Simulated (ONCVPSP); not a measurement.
# Ra (Z = 88): variants of one ONCV potential

Base potential:

ONCVPSP 4.0.1 input, shortened (lines: element, Z, core and valence counts, functional; n l f; lmax; l rc ep ncon nbas qcut; lloc lpopt rc5 dvloc0; l nproj debl; icmod fcfact rcfact), LDA (Perdew-Zunger), scalar-relativistic:

```
  Ra 88.00   13    3        3      upf
    1    0    2.00
    2    0    2.00
    2    1    6.00
    3    0    2.00
    3    1    6.00
    3    2   10.00
    4    0    2.00
    4    1    6.00
    4    2   10.00
    4    3   14.00
    5    0    2.00
    5    1    6.00
    5    2   10.00
    6    0    2.00
    6    1    6.00
    7    0    2.00
    2
    0    2.95    0.00    5    9    4.50
    1    2.10    0.00    3    7    4.50
    2    3.05    0.13    4    8    3.70
    4    5    1.65    0.00
    0    2    2.20
    1    2    3.10
    2    2    1.10
    3    5.75    1.55
```

In the d channel the program set the typed energies aside and used 0.050, 1.150 Ha.

Cutoffs, loose and tight: the cutoffs (Ha) at which the residual kinetic energy of the hardest occupied pseudo-wave falls to 1 and 0.1 mHa per electron. They do not see the model core or the augmentation charge, which bear on the density cutoff. Test errors are all-electron minus pseudo excitation energies from the reference, over the configurations 6s2 6p6 7s1; 6s2 6p6 7s0; 6s2 6p6 7s1.5; 6s2 6p6 6d0.5 7s1.5. A dash means not determined; rows that change the core or the reference have their own tests.

A true bound ghost makes a file unfit for plane-wave use even where its test errors are small: the radial tests pick states by their node count and pass the ghost by.

```csv
change,outcome,"cutoff, loose","cutoff, tight",bound ghosts,GHOST(+) flags above zero,largest test error (meV)
base,"generated, projector energies reset by the program",8.6 Ha,17 Ha,s,p,-9.9
"local potential polynomial inside 1.65 bohr (lpopt 5, dvloc0 9 Ha)","generated, projector energies reset by the program",8.6 Ha,17 Ha,s,s,-16
"core correction Teter function, fcfact 4.4, rcfact 1.55","generated, projector energies reset by the program",8.6 Ha,17 Ha,s,p,-8.8
s: qcut 3.1,"generated, projector energies reset by the program",8.6 Ha,22 Ha,s,p,-14
"all radii but the core radius scaled by about 0.75 (s 2.22, p 1.58, d 2.30 bohr); local potential polynomial inside 1.24 bohr (lpopt 5, dvloc0 0 Ha)","generated, projector energies reset by the program",10 Ha,66 Ha,s,"p, d",-7.5
"core correction Teter function, fcfact 5.75, rcfact 1.14","generated, projector energies reset by the program",8.6 Ha,17 Ha,s,p,-5.1
"reference 6s2 6p6 7s1 7p1; wave 6p: rc 2.10 bohr, ncon 3, nbas 7, qcut 4.5 1/bohr, 2 projectors, debl 3.1 Ha becomes 6p+7p: rc 2.10 bohr, ncon 3, nbas 7, qcut 4.5 1/bohr, 2 projectors","generated, projector energies reset by the program",8.7 Ha,17 Ha,s,p,-5.8
functional BLYP,"generated, projector energies reset by the program",8.7 Ha,17 Ha,s,p,-21
```

Question: What comes out with this change to the base: local potential polynomial inside 2.05 bohr (lpopt 5, dvloc0 0 Ha)?

Answer: outcome: generated, projector energies reset by the program; cutoff, loose: 8.6 Ha; cutoff, tight: 17 Ha; bound ghosts: none; GHOST(+) flags above zero: s, p; largest test error (meV): -10.

Time and hardware: 9 timed runs behind this took 4.1 to 5.1 s of wall time each (median 4.5 s), on one thread (processor not recorded).
